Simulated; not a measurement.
Values are calculated unless marked as measured or tabulated.
Pa44+, configuration [Kr] 4d10 4f1. Level of theory: Dirac Kohn-Sham, HCTH/407, spin-unpolarised, spherical densities, finite nucleus; open shells fill j = l - 1/2 first; Fermi nuclear charge, rms radius 5.6995 fm (a radial shooting solver on a logarithmic mesh with Libxc functionals).

Normalised radial functions P(r) = r R(r) (large component), r in bohr:

r           4p1/2    4p3/2
0.001005   0.0532   0.0066
0.001277   0.0666   0.0102
0.001624   0.0839   0.0158
0.002064   0.1063   0.0244
0.002624   0.1357   0.0374
0.003336   0.1741   0.0568
0.00424    0.2242   0.0856
0.00539    0.2890   0.1276
0.006853   0.3715   0.1871
0.008711   0.4732   0.2691
0.01107    0.5928   0.3773
0.01408    0.7222   0.5115
0.0179     0.8425   0.6628
0.02275    0.9191   0.8072
0.02892    0.8994   0.8991
0.03677    0.7207   0.8704
0.04674    0.3351   0.6455
0.05942   -0.2416   0.1826
0.07554   -0.8732  -0.4589
0.09603   -1.2830  -1.0591
0.1221    -1.1451  -1.2648
0.1552    -0.3154  -0.7794
0.1973     0.9270   0.3357
0.2508     1.9203   1.5229
0.3188     2.0922   2.0619
0.4053     1.4876   1.7077
0.5152     0.6919   0.9149
0.655      0.1991   0.3056
0.8327     0.0322   0.0583
1.059      0.0025   0.0055

4p1/2: eigenvalue -2931.1 eV, 2 radial nodes at r = 0.0541, 0.165 bohr, <r> = 0.303 bohr, 90 % of the charge inside 0.436 bohr. 4p3/2: eigenvalue -2672.7 eV, 2 radial nodes at r = 0.0639, 0.185 bohr, <r> = 0.332 bohr, 90 % of the charge inside 0.474 bohr.

Run time: the calculation behind this took 0.11 s on one thread (processor not recorded).
